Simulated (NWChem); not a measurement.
```
          SMILES           formula  geometry optimised at
-  -------------  ----------------  ---------------------
A     OB(O)[SeH]           BH3SeO2          PBE0/def2-SVP
B    [Br][Pb][I]    PbIBr, singlet    PBE-D3(BJ)/def2-SVP
C   I[Si](I)(I)I              SiI4    PBE-D3(BJ)/def2-SVP
D  [SiH3][Ge][I]  GeSiH3I, singlet          PBE0/def2-SVP
```

Task: Rank by dipole moment, lowest first, as NWChem gives it at OLYP/def2-SVP; def2 core potentials past Kr. Flexible species stand in one conformer each, which need not be the lowest.

Result: C (0.00 D), D (1.01 D), A (1.41 D), B (3.98 D)
